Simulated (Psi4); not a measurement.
Psi4 was given this input:
```
memory 2 GB

molecule {
0 1
  B    -0.19039323    0.18207451   -0.24447450
  Cl    1.57400283    0.61455212    0.15441698
  Cl   -0.98447393   -0.70633231    1.18906071
  O    -0.94411014    1.17009011   -0.84218848
  H    -1.08236116    1.97071296   -0.34041743
  N    -0.05046047   -0.99794878   -1.38516481
  H    -0.95505504   -1.10014642   -1.84385865
  H     0.21476112   -1.87308579   -0.93483763
  H     0.65873414   -0.72266965   -2.06397302
}

set basis cc-pv(d+d)z

energy('pbe0')
print_variables()
```

**Question.** What dipole moment does PBE0/cc-pV(D+d)Z run with Psi4 give?

**Answer.** 5.24 D

**Question.** Predict the nuclear repulsion energy from PBE0/cc-pV(D+d)Z.

**Answer.** 285.5844 Eh

**Question.** Predict the total energy from PBE0/cc-pV(D+d)Z.

**Answer.** -1077.3412 Eh

**Question.** Estimate the number of basis functions that PBE0/cc-pV(D+d)Z returns for this input.

**Answer.** 108
